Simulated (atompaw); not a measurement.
# PBE PAW (atompaw) dataset for Re, scalar-relativistic all-electron reference.

atompaw 4.2.0.5 was run on this input:

```
Re 75
GGA-PBE scalarrelativistic loggrid 2001 logderivrange -9 5 351
6 6 5 4 0 0
6 0 0
6 1 0
5 2 5
0 0 0
c
c
c
c
v
v
c
c
c
v
v
c
c
v
c
2
2.05 1.55 1.35 1.50
n
n
y
3.1
n
custom rrkj vanderbiltortho besselshape
3 0 troulliermartins
1.40
2.05
1.55
2.05
2.05
2.05
PWSCFOUT
UPFDX 0.0125d0 UPFXMIN -7.d0 UPFZMESH 75.d0
END
```

Command:

```bash
atompaw < Re.input > Re.log
```

Resulting log (summary file):

```
[... start of the log left out ...]
   Valence                  :     -792.89987553185438

 PAW parameters:
       lmax =            2
         rc =    2.0574468119912117
        irc =         1466
   rc_shape =    1.5541453702395343
    rc_vloc =    1.3553712534329123
    rc_core =    1.5018734648509220
   Vloc: Norm-conserving Troullier-Martins with l= 3;e=   0.0000E+00
   Projector type: RRKJ pseudization + Vanderbilt ortho.
   Bessel compensation charge shape zeroed at   1.5541E+00

 Number of basis functions     6
 No.   n  nodes  l      Energy         Cp coeff         Occ
  1    5    4    0   -0.7487293E+01  0.3710214E-01  0.2000000E+01
  2    6    5    0   -0.1474963E+01  0.3028024E+01  0.0000000E+00
  3    5    3    1   -0.4678711E+01 -0.7854771E+00  0.6000000E+01
  4    6    4    1   -0.9842526E+00 -0.5855342E+00  0.0000000E+00
  5    5    2    2   -0.1574073E+01  0.5645017E+00  0.5000000E+01
  6  999    3    2    0.3100000E+01  0.1742746E+01  0.0000000E+00

 Eigenvalues of overlap operator (in the basis of projectors):
    1       -2.79795754E+00
    2        1.52325085E-01
    3        2.92456410E+00
    4        5.76311430E+01
    5        2.73363518E+02
    6        9.41640048E+02

The overlap operator has at least one negative eigenvalue!
It might be not positive definite...
Program is stopping.
This probably means that your projectors are too similar
or that your PAW basis is incomplete.
Advice: try to change your input parameters (f.i. : reference energies).
```

The run stopped because the overlap operator built from these waves and projectors is not positive definite.

The run took about 10 s on one core of a shared server CPU.
